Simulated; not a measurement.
Results of a calculation; reference values are marked as such.
Species: Po+. Configuration: [Hg] 6p3 (the NIST ground configuration).

Code: a radial shooting solver on a logarithmic mesh with Libxc functionals. Model: Dirac Kohn-Sham, BLYP, spin-unpolarised, spherical densities, finite nucleus; open shells fill j = l - 1/2 first; Fermi nuclear charge, rms radius 5.5628 fm.

Energy parts (hartree):
| part | energy |
|---|---|
| total | -22241.2574 |
| kinetic | 26098.6350 |
| electron-nucleus | -56434.1077 |
| Hartree | 8502.1236 |
| exchange-correlation | -407.9083 |

Orbitals (lengths in bohr, moments of r in powers of bohr; r(90%) holds 90 % of the orbital's charge):
orbital,occ.,eigenvalue (hartree),r(90%),small-component weight
1s1/2,2,-3419.553,0.0285,1.03e-01
2s1/2,2,-616.8837,0.102,2.39e-02
2p1/2,2,-593.3158,0.0887,2.40e-02
2p3/2,4,-503.0314,0.101,2.10e-02
3s1/2,2,-149.8984,0.248,8.09e-03
3p1/2,2,-139.1600,0.239,8.04e-03
3p3/2,4,-118.8770,0.263,7.15e-03
3d3/2,4,-101.2126,0.237,7.04e-03
3d5/2,6,-96.92860,0.243,6.81e-03
4s1/2,2,-35.05652,0.531,2.82e-03
4p1/2,2,-30.35237,0.538,2.72e-03
4p3/2,4,-25.31919,0.587,2.38e-03
4d3/2,4,-17.65034,0.607,2.17e-03
4d5/2,6,-16.71116,0.623,2.09e-03
4f5/2,6,-6.73607,0.673,1.73e-03
5s1/2,2,-6.56647,1.15,7.90e-04
4f7/2,8,-6.51636,0.682,1.70e-03
5p1/2,2,-4.90719,1.23,7.02e-04
5p3/2,4,-3.90756,1.36,5.92e-04
5d3/2,4,-1.56728,1.72,4.02e-04
5d5/2,6,-1.44067,1.79,3.77e-04
6s1/2,2,-0.88923,2.94,1.37e-04
6p1/2,2,-0.53171,3.60,9.24e-05
6p3/2,1,-0.43127,4.08,7.11e-05

The highest occupied level is 6p3/2 at -11.735 eV. The electron density at the nucleus is 3.218e+06 e/bohr^3.

Time and hardware: the run behind this took 0.21 s on one thread (processor not recorded).
